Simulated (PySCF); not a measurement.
By single points with CAM-B3LYP-D3(BJ)/def2-SVP, the state of multiplicity 3 lies within 0.02 eV of this one, so their order isn't settled. The geometry has D4d symmetry (within 0.05 Å) and had no frequency check at the DFT level, so a distortion to lower symmetry isn't ruled out.

Delta-SCF ions had no search for a lower state. 

C8MgO8 (charge 0, multiplicity 1)

Calculation: CAM-B3LYP-D3(BJ)/def2-SVP // PBE0-D3(BJ)/def2-SVP in PySCF.

The HOMO is -4.57 eV. The dipole moment is 0.01 D. The LUMO is -1.19 eV. The HOMO–LUMO gap is 3.38 eV. The vertical ionisation energy (Delta-SCF) is 5.24 eV. The vertical electron affinity (Delta-SCF) is 0.65 eV and the charge on the central atom (Mulliken) is -0.56 e. The charge on the central atom (meta-Löwdin) is 1.30 e and the total energy is -1105.4794 Ha. The cost is roughly 17 core-minutes.

Bonds (Å): Mg1–C2 2.335, Mg1–C4 2.334, Mg1–C6 2.334, Mg1–C8 2.335, Mg1–C10 2.334, Mg1–C12 2.335, Mg1–C14 2.334, Mg1–C16 2.335, C2–O3 1.139, C4–O5 1.139, C6–O7 1.139, C8–O9 1.139, C10–O11 1.139, C12–O13 1.139, C14–O15 1.139, C16–O17 1.139. Angles (°): C2–Mg1–C4 71.1, C2–Mg1–C6 110.6, C2–Mg1–C8 71.1, C2–Mg1–C10 81.1, C2–Mg1–C12 143.3, C2–Mg1–C14 143.3, C2–Mg1–C16 81.1, C4–Mg1–C6 71.1, C4–Mg1–C8 110.6, C4–Mg1–C10 81.1, C4–Mg1–C12 81.1, C4–Mg1–C14 143.3, C4–Mg1–C16 143.3, C6–Mg1–C8 71.1, C6–Mg1–C10 143.3, C6–Mg1–C12 81.2, C6–Mg1–C14 81.2, C6–Mg1–C16 143.3, C8–Mg1–C10 143.3, C8–Mg1–C12 143.3, C8–Mg1–C14 81.1, C8–Mg1–C16 81.1, C10–Mg1–C12 71.1, C10–Mg1–C14 110.6, C10–Mg1–C16 71.1, C12–Mg1–C14 71.1, C12–Mg1–C16 110.6, C14–Mg1–C16 71.1, Mg1–C2–O3 175.6, Mg1–C4–O5 175.6, Mg1–C6–O7 175.6, Mg1–C8–O9 175.5, Mg1–C10–O11 175.6, Mg1–C12–O13 175.7, Mg1–C14–O15 175.6, Mg1–C16–O17 175.6.
